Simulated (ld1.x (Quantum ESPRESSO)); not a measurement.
# PBE TM dataset for vanadium (V), scalar-relativistic all-electron reference.

ld1.x (Quantum ESPRESSO) 7.5 was run on this input:

```
&input
   title='V', zed=23., rel=1, dft='PBE', iswitch=3,
   config='[Ar] 3d3 4s2 4p0',
   nld=3, rlderiv=3.10, eminld=-2.0, emaxld=5.0, deld=0.02
 /
 &inputp
   pseudotype=2, tm=.true., lloc=1,
   nlcc=.true., new_core_ps=.true., rcore=2.10,
   file_pseudopw='V.UPF', file_wfcaegen='ae.wfc', file_wfcncgen='nc.wfc', file_beta='beta', file_chi='chi'
 /
3
4S  1  0   2.00   0.00  2.45  2.45  0.0
3D  3  2   3.00   0.00  2.05  2.05  0.0
4P  2  1   0.00   0.00  2.85  2.85  0.0
 &test
   configts(1)='3d3 4s2 4p0'
 /
```

Command:

```bash
ld1.x < V.in > V.out
```

Resulting log (shortened: banner, matrices, multipoles, cross overlaps and the repeated all-electron block are left out):

```
Program LD1 v.7.5
     --------------------------- All-electron run ----------------------------

     V
     scalar relativistic calculation

     atomic number is 23.00
     dft =PBE   lsd =0 sic =0 latt =0  beta=0.20 tr2=1.0E-14
     Exchange-correlation= PBE
                           (   1   4   3   4   0   0   0)
     mesh =1181 r(mesh) = 100.93793 a.u. xmin = -7.00 dx = 0.01250
     1 Ry =  13.60569312 eV, c = 137.03599908

     n l     nl                  e(Ry)          e(Ha)          e(eV)
     1 0     1S 1( 2.00)      -394.2962      -197.1481     -5364.6728
     2 0     2S 1( 2.00)       -44.2933       -22.1466      -602.6404
     2 1     2P 1( 6.00)       -36.9815       -18.4907      -503.1587
     3 0     3S 1( 2.00)        -5.1622        -2.5811       -70.2352
     3 1     3P 1( 6.00)        -3.2370        -1.6185       -44.0412
     3 2     3D 1( 3.00)        -0.3796        -0.1898        -5.1645
     4 0     4S 1( 2.00)        -0.3456        -0.1728        -4.7020
     4 1     4P 1( 0.00)        -0.1061        -0.0531        -1.4439

     final scf error:  5.2E-15 reached in  29 iterations

     Etot =   -1898.012815 Ry,    -949.006408 Ha,  -25823.779905 eV

     Ekin =    1915.596250 Ry,     957.798125 Ha,   26063.014723 eV
     Encl =   -4517.437358 Ry,   -2258.718679 Ha,  -61462.866401 eV
     Eh   =     794.052679 Ry,     397.026339 Ha,   10803.637071 eV
     Exc  =     -90.224385 Ry,     -45.112193 Ha,   -1227.565299 eV

     normalization and overlap integrals

     s(1S/1S) =  1.000000  <r> =   0.0664  <r2> =    0.0059  r(max) =   0.0435
     s(2S/2S) =  1.000000  <r> =   0.3082  <r2> =    0.1123  r(max) =   0.2565
     s(2P/2P) =  1.000000  <r> =   0.2741  <r2> =    0.0926  r(max) =   0.2074
     s(3S/3S) =  1.000000  <r> =   0.9484  <r2> =    1.0380  r(max) =   0.8204
     s(3P/3P) =  1.000000  <r> =   1.0166  <r2> =    1.2187  r(max) =   0.8411
     s(3D/3D) =  1.000000  <r> =   1.4490  <r2> =    2.8547  r(max) =   0.8954
     s(4S/4S) =  1.000000  <r> =   3.3503  <r2> =   12.9900  r(max) =   2.7580
     s(4P/4P) =  1.000000  <r> =   4.7239  <r2> =   26.4989  r(max) =   3.6310

     ------------------------ End of All-electron run ------------------------

     --------------------- Generating NC pseudopotential ---------------------

      Generating local pot.: lloc=1, matching radius rcloc =   2.8500

      Computing core charge for nlcc:

       r > 2.12 : true rho core
      Core charge pseudized with two Bessel functions
      Integrated core pseudo-charge :   3.48

      Wfc   4S  rcut= 2.434  Using Troullier-Martins method

      Wfc   3D  rcut= 2.043  Using Troullier-Martins method

     ------------------- End of pseudopotential generation -------------------

     Computing logarithmic derivative in   3.10581
     Computing logarithmic derivative in   3.10581
     Computing the partial wave expansion
     R is outside the sphere for l=    0 j= 0.00
       no projector for channel:   1
     R is outside the sphere for l=    2 j= 0.00

     ---------------------- Testing the pseudopotential ----------------------

     V
     scalar relativistic calculation

     atomic number is 23.00   valence charge is  5.00
     dft =PBE   lsd =0 sic =0 latt =0  beta=0.20 tr2=1.0E-14
     mesh =1181 r(mesh) = 100.93793 xmin = -7.00 dx = 0.01250

     n l     nl             e AE (Ry)        e PS (Ry)    De AE-PS (Ry)
     3 2     3D   1( 3.00)       -0.37958       -0.37958        0.00000
     1 0     4S   1( 2.00)       -0.34559       -0.34559        0.00000
     2 1     4P   1( 0.00)       -0.10613       -0.10612       -0.00000

     eps = 2.8E-16  iter =  7

     Etot =   -1898.012815 Ry,    -949.006408 Ha,  -25823.779905 eV
     Etotps =   -15.264866 Ry,      -7.632433 Ha,    -207.689080 eV

     Ekin =      20.361975 Ry,      10.180987 Ha,     277.038782 eV
     Encl =     -19.005612 Ry,      -9.502806 Ha,    -258.584524 eV
     Ehrt =      10.672118 Ry,       5.336059 Ha,     145.201565 eV
     Ecxc =      -7.530269 Ry,      -3.765135 Ha,    -102.454529 eV
     (Ecc =      -3.256109 Ry,      -1.628054 Ha,     -44.301616 eV)
     Epseu=     -19.763078 Ry,      -9.881539 Ha,    -268.890375 eV

     ---------------------- End of pseudopotential test ----------------------
```

Note: ghost state, extra bound levels that the all-electron valence spectrum of the same l lacks: s at -4.3 eV. A true bound ghost makes a file unfit for plane-wave use.

Generation and configuration tests took about 1.6 s on one core of a shared server CPU.

Transferability test of the new file with ld1.x, input:

```
&input
   title='V', zed=23., rel=1, dft='PBE', iswitch=2,
   config='[Ar] 3d3 4s2 4p0'
 /
 &test
   file_pseudo='V.UPF', nconf=8,
   configts(1)='3d3 4s2 4p0',
   configts(2)='3d3 4s1 4p0',
   configts(3)='3d3 4s0 4p0',
   configts(4)='3d2 4s0 4p0',
   configts(5)='3d2 4s2 4p0',
   configts(6)='3d3 4s1.5 4p0',
   configts(7)='3d3.5 4s1.5 4p0',
   configts(8)='3d3 4s0 4p1'
 /
```

```bash
ld1.x < V.test.in > V.test.out
```

Pseudopotential blocks of its output, shortened (energy terms left out; the distinct warnings before each block abridged to one line each):

```
     ---------------------- Testing the pseudopotential ----------------------

     n l     nl             e AE (Ry)        e PS (Ry)    De AE-PS (Ry)
     3 2     3D   1( 3.00)       -0.37958       -0.37958        0.00000
     1 0     4S   1( 2.00)       -0.34559       -0.34559        0.00000
     2 1     4P   1( 0.00)       -0.10613       -0.10612       -0.00000

     eps = 4.6E-15  iter = 12

     Etot =   -1898.012815 Ry,    -949.006408 Ha,  -25823.779905 eV
     Etotps =   -15.264866 Ry,      -7.632433 Ha,    -207.689082 eV

     ---------------------- End of pseudopotential test ----------------------

          BEWARE! Errors in PS-KS equations
     Warning: n=1, l=0 expected 0 nodes, found 1
     Warning: n=2, l=1 expected 0 nodes, found 1
     Warning: n=3, l=2 expected 0 nodes, found 1
     ---------------------- Testing the pseudopotential ----------------------

     n l     nl             e AE (Ry)        e PS (Ry)    De AE-PS (Ry)
     3 2     3D   1( 3.00)       -0.92848       -0.01052       -0.91796  !
     1 0     4S   1( 1.00)       -0.80115       -1.01749        0.21633  !
     2 1     4P   1( 0.00)       -0.50232       -0.50232        0.00000

     eps = 8.3E-15  iter = 44

     Etot =   -1897.444328 Ry,    -948.722164 Ha,  -25816.045246 eV
     Etotps =    -4.305163 Ry,      -2.152582 Ha,     -58.574728 eV
     dEtot_ae =       0.568487 Ry
     dEtot_ps =      10.959703 Ry,   Delta E=     -10.391216 Ry

     ---------------------- End of pseudopotential test ----------------------

          ---------------------- Testing the pseudopotential ----------------------

     n l     nl             e AE (Ry)        e PS (Ry)    De AE-PS (Ry)
     3 2     3D   1( 3.00)       -1.56677       -1.56965        0.00287
     1 0     4S   1( 0.00)       -1.30829       -1.30829        0.00000
     2 1     4P   1( 0.00)       -0.95286       -0.95692        0.00407

     eps = 6.8E-15  iter =  9

     Etot =   -1896.393595 Ry,    -948.196797 Ha,  -25801.749288 eV
     Etotps =   -13.643308 Ry,      -6.821654 Ha,    -185.626660 eV
     dEtot_ae =       1.619221 Ry
     dEtot_ps =       1.621558 Ry,   Delta E=      -0.002338 Ry

     ---------------------- End of pseudopotential test ----------------------

          ---------------------- Testing the pseudopotential ----------------------

     n l     nl             e AE (Ry)        e PS (Ry)    De AE-PS (Ry)
     3 2     3D   1( 2.00)       -2.71620       -2.76519        0.04899  !
     1 0     4S   1( 0.00)       -2.04038       -2.04038        0.00000
     2 1     4P   1( 0.00)       -1.60409       -1.61899        0.01490  !

     eps = 5.4E-15  iter = 11

     Etot =   -1894.269646 Ry,    -947.134823 Ha,  -25772.851498 eV
     Etotps =   -11.491650 Ry,      -5.745825 Ha,    -156.351865 eV
     dEtot_ae =       3.743169 Ry
     dEtot_ps =       3.773216 Ry,   Delta E=      -0.030047 Ry

     ---------------------- End of pseudopotential test ----------------------

          BEWARE! Errors in PS-KS equations
     ---------------------- Testing the pseudopotential ----------------------

     n l     nl             e AE (Ry)        e PS (Ry)    De AE-PS (Ry)
     3 2     3D   1( 2.00)       -1.27950       -1.60711        0.32761  !
     1 0     4S   1( 2.00)       -0.91946       -0.91946        0.00000
     2 1     4P   1( 0.00)       -0.58514       -0.58514        0.00000

     eps = 2.2E-27  iter =  6

     Etot =   -1897.206208 Ry,    -948.603104 Ha,  -25812.805456 eV
     Etotps =    -8.309263 Ry,      -4.154632 Ha,    -113.053289 eV
     dEtot_ae =       0.806607 Ry
     dEtot_ps =       6.955603 Ry,   Delta E=      -6.148995 Ry

     ---------------------- End of pseudopotential test ----------------------

          BEWARE! Errors in PS-KS equations
     ---------------------- Testing the pseudopotential ----------------------

     n l     nl             e AE (Ry)        e PS (Ry)    De AE-PS (Ry)
     3 2     3D   1( 3.00)       -0.64172       -0.83179        0.19007  !
     1 0     4S   1( 1.50)       -0.56614       -0.56614        0.00000
     2 1     4P   1( 0.00)       -0.29548       -0.29548        0.00000

     eps = 1.0E-27  iter =  6

     Etot =   -1897.785591 Ry,    -948.892795 Ha,  -25820.688362 eV
     Etotps =    -6.600695 Ry,      -3.300347 Ha,     -89.807028 eV
     dEtot_ae =       0.227224 Ry
     dEtot_ps =       8.664171 Ry,   Delta E=      -8.436947 Ry

     ---------------------- End of pseudopotential test ----------------------

          BEWARE! Errors in PS-KS equations
     ---------------------- Testing the pseudopotential ----------------------

     n l     nl             e AE (Ry)        e PS (Ry)    De AE-PS (Ry)
     3 2     3D   1( 3.50)       -0.26499       -0.14670       -0.11829  !
     1 0     4S   1( 1.50)       -0.31168       -0.52674        0.21506  !
     2 1     4P   1( 0.00)       -0.08962       -0.02689       -0.06273  !

     eps = 4.2E-19  iter = 16

     Etot =   -1898.008797 Ry,    -949.004398 Ha,  -25823.725234 eV
     Etotps =    -4.559663 Ry,      -2.279832 Ha,     -62.037381 eV
     dEtot_ae =       0.004018 Ry
     dEtot_ps =      10.705203 Ry,   Delta E=     -10.701184 Ry

     ---------------------- End of pseudopotential test ----------------------

          ---------------------- Testing the pseudopotential ----------------------

     n l     nl             e AE (Ry)        e PS (Ry)    De AE-PS (Ry)
     3 2     3D   1( 3.00)       -1.01479       -1.01727        0.00248
     1 0     4S   1( 0.00)       -0.85381       -0.85381        0.00000
     2 1     4P   1( 1.00)       -0.54932       -0.54973        0.00042

     eps = 7.2E-15  iter =  9

     Etot =   -1897.142618 Ry,    -948.571309 Ha,  -25811.940268 eV
     Etotps =   -14.394165 Ry,      -7.197082 Ha,    -195.842591 eV
     dEtot_ae =       0.870197 Ry
     dEtot_ps =       0.870701 Ry,   Delta E=      -0.000504 Ry

     ---------------------- End of pseudopotential test ----------------------
```
